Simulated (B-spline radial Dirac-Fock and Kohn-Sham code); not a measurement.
**EELS cross sections of the Bk N4 edge**

System: neutral berkelium, configuration 1s2 2s2 2p6 3s2 3p6 3d10 4s2 4p6 4d10 4f14 5s2 5p6 5d10 5f9 6s2 6p6 7s2. Level of theory: the first Born approximation with generalised oscillator strengths from a Dirac-Hartree-Slater potential (longitudinal and transverse terms; continuum final states only, so no white lines or fine structure); a radial atomic solver. The edge is taken at 955.0 eV (tabulated value).

Input of the calculation (task.json; shells as n, l, electrons):

```json
{"items": [{
  "Z": 97,
  "q": 0,
  "cfg": [[1, 0, 2], [2, 0, 2], [2, 1, 6], [3, 0, 2], [3, 1, 6], [3, 2, 10], [4, 0, 2], [4, 1, 6], [4, 2, 10], [4, 3, 14], [5, 0, 2], [5, 1, 6], [5, 2, 10], [5, 3, 9], [6, 0, 2], [6, 1, 6], [7, 0, 2]],
  "A": 247,
  "rrms": 5.8153,
  "do": "eels",
  "beams": [[60, 5], [60, 10], [60, 20], [80, 5], [100, 5], [120, 5], [120, 20], [120, 100], [200, 10], [200, 20], [200, 50], [200, 100], [300, 20], [300, 100]],
  "edges": {"N4": 955.0}
}]}
```

Launch: `python xray2_run.py task.json out`

Edge shape dσ/dE in barn per eV:

```
E − edge (eV)  120 kV, 100 mrad  200 kV, 100 mrad  300 kV, 100 mrad
            1              3.43              2.61              2.19
            3              3.50              2.68              2.26
            6              3.89              3.01              2.56
           10              4.58              3.58              3.06
           15              5.31              4.17              3.58
           20              5.71              4.50              3.88
           30              5.99              4.73              4.08
           40              6.09              4.81              4.15
           50              6.18              4.88              4.21
           65              6.36              5.01              4.31
           80              6.64              5.21              4.47
          100              7.14              5.57              4.76
          125              7.62              5.91              5.03
          150              7.78              6.03              5.12
          200              7.61              5.90              5.00
          250              7.20              5.58              4.73
          300              6.73              5.23              4.44
```

For the first setting the maximum lies 150 eV above the edge, a delayed edge: the centrifugal barrier keeps slow electrons of high angular momentum away from the core. The intensity 300 eV above the edge is 86 % of the maximum.
